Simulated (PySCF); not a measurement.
# How does the mean 1H shielding change from PBE0/6-31G to PBE0/pcSseg-0?

All runs: PySCF with density fitting, gas phase, non-relativistic, closed shells, each molecule at its own PBE0-D3(BJ)/def2-SVP geometry. Shieldings use GIAOs. All basis functions are spherical. Basis functions per molecule: 66–92 in 6-31G, 66–92 in pcSseg-0.

Mean 1H shielding (ppm):

```
       molecule  PBE0/6-31G  PBE0/pcSseg-0
     CCCOC(C)=O       30.50          30.74
   COC(=O)C(C)C       30.44          30.60
 CC(C)(C)C(=O)O       30.82              ?
    C#C/C=C/C=S       25.03          25.42
O=C(C1CC1)C1CC1       31.27          31.45
     CCCCC(=O)O       30.63          30.91
   CC(=O)OC(C)C       30.65          30.85
     CCCC(=O)OC       30.33          30.53
```

Question: Predict the missing value of `CC(C)(C)C(=O)O` from the other molecules.

Answer: The basis change moves the other 7 molecules by +0.24 ppm on average (standard deviation 0.08), which puts `CC(C)(C)C(=O)O` at 30.82 + 0.24 = 31.06 ppm. A straight line through the pairs, y = 0.968x + 1.19, gives 31.02 ppm. The run gave 31.00 ppm: the mean change misses by 0.06, the line by 0.02 ppm.

Question: Which of the two rules would one have trusted beforehand?

Answer: Leaving out each listed molecule in turn and predicting it from the rest, the mean change misses by 0.068 ppm on average and the line by 0.043; so the fitted line, and for `CC(C)(C)C(=O)O` it was the closer one.

Question: Is the change the same for all, and does it alter the order of the molecules?

Answer: Among the 7 molecules with both values given it runs from +0.16 ppm for `COC(=O)C(C)C` to +0.39 ppm for `C#C/C=C/C=S`; `CC(C)(C)C(=O)O` moves by +0.18 ppm, inside this range. The change is of one sign for all of them. Of the 21 pairs among the 7, 1 changes order, the widest-spaced at PBE0/6-31G being `CC(=O)OC(C)C` and `CCCCC(=O)O`, 0.02 ppm apart there.

Neither level serves as a reference here, and other classes of molecule may behave otherwise.

Wall-clock times with 10 to 18 atoms in the input: PBE0/pcSseg-0 NMR shielding (8 runs), 3.3 to 12 s each; PBE0/6-31G NMR shielding (8 runs), 4.8 to 13 s each. They ran on one thread (processor not recorded). The times give a sense of scale, and aren't a controlled comparison.
